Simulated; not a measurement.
`[NH2][Sc]([NH2])[O][SiH3]` + `CNC` → `C[N](C)[Sc]([NH2])[NH2]` + `O[SiH3]`  (ligand exchange at the Sc–O bond)

Gas-phase electronic energies from the program, PBE0-D4/def2-TZVP geometries. CCSD(T)/CBS adds triple-zeta CCSD(T) − MP2 to the extrapolated MP2 energy (def2 sets, frozen cores). DFT in def2-TZVPP. B3LYP here is the variant with VWN-RPA as its local correlation; programs differ in this. HSE06 is defined as in plane-wave codes. For Sc outer-core shells are correlated without core-valence functions, which leaves a few kJ/mol of doubt a bond. Scalar relativity is left out up to krypton. One conformer a species, not always the lowest.

```json
{"level": "r2SCAN-D4", "ΔE (kcal/mol)": "24.6"}
{"level": "B3LYP-D4", "ΔE (kcal/mol)": "25.0"}
{"level": "r2SCANh-D4", "ΔE (kcal/mol)": "25.0"}
{"level": "HSE06-D4", "ΔE (kcal/mol)": "24.3"}
{"level": "PBE-QIDH", "ΔE (kcal/mol)": "25.8"}
{"level": "revPBE", "ΔE (kcal/mol)": "24.3"}
{"level": "r2SCAN0", "ΔE (kcal/mol)": "25.9"}
{"level": "MP2/def2-QZVPP", "ΔE (kcal/mol)": "24.9"}
```

What does CCSD(T)/CBS give? (An estimate is asked.)

The program gave: +25.3 kcal/mol. The listed levels differ from it by -0.7, -0.3, -0.3, -1.0, 0.5, -1.0, 0.6, -0.4 kcal/mol.

Largest T1 diagnostic among the species: 0.014.

From BLYP to BHLYP (50 % exact exchange), in def2-TZVPP and without D4, ΔE moves by +2.7 kcal/mol. At CCSD(T), def2-SVP lies +3.5 kcal/mol from the extrapolated value and def2-TZVPP −0.0 kcal/mol. The D4 term adds −1.4 kcal/mol with B3LYP and −0.8 kcal/mol with PBE0; it sums over pairs of atoms, weighted by their polarisabilities, and B3LYP, whose exchange is more repulsive, gets the larger term.

CCSD(T)/CBS has its own doubt, a few kJ/mol and more with outer-core shells, so smaller differences from it don't rank the levels.

Wall times of runs on species here (6 to 16 atoms): PBE0-D4/def2-TZVPP single point (4 runs), 1 to 7.5 s each on 2 to 4 threads, plus one NVIDIA H100 GPU for one of the runs; PBE0-D4/def2-TZVP vibrational analysis (4 runs), 22 s to 4.5 min each on 2 to 4 threads, plus one NVIDIA H100 GPU for one of the runs. They ran on AMD EPYC 7R13 or Intel Xeon Platinum 8259CL (where recorded). Some hosts and some GPUs were shared, and the program was a development build.
